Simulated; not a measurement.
TcO3(CH3) (CH3O3Tc), relaxed as a singlet with RKS B3LYP-D4/def2-SVP, starting from the GFN2-xTB geometry. Force threshold 0.02 eV/Å.

In the def2 sets Tc takes a core potential; there is no spin–orbit coupling. The restricted singlet is unstable towards broken spin symmetry in Hartree–Fock (as tested in another run); at B3LYP-D4/def2-SVP this wasn't settled.

Start:

Cartesian coordinates in Å:
```
Tc 0.390 0.365 1.021
O -0.888 -0.153 1.890
O 1.753 -0.530 1.016
O 0.482 1.941 0.618
C -0.342 -0.319 -0.894
H -0.547 -1.390 -0.845
H 0.411 -0.129 -1.660
H -1.259 0.214 -1.147
```

| step | energy (eV) | largest force component (eV/Å) | SCF passes |
| --- | --- | --- | --- |
| 1 | -9421.8752 | 3.792 | 28 |
| 2 | -9422.3893 | 2.014 | 44 |
| 3 | -9422.4926 | 0.109 | 35 |
| 4 | -9422.4943 | 0.027 | 33 |
| 5 | -9422.4945 | 0.006 | 36 |

Force components are those of the run's own axes.

End:

```csv
atom,x (Å),y (Å),z (Å)
Tc1,0.339,0.317,0.887
O2,-0.853,-0.094,1.993
O3,1.780,-0.505,1.134
O4,0.543,1.973,0.721
C5,-0.365,-0.341,-0.955
H6,-0.533,-1.426,-0.892
H7,0.395,-0.110,-1.716
H8,-1.305,0.186,-1.172
```

By distances, no bond broke or formed. The bond that changes most is Tc1–C5, from 2.16 to 2.08 Å (atoms count from 1).

No frequencies were taken in this run, so the end may be a saddle point.

It took 9.5 s on 4 threads of Arm Neoverse V2 on a shared host.
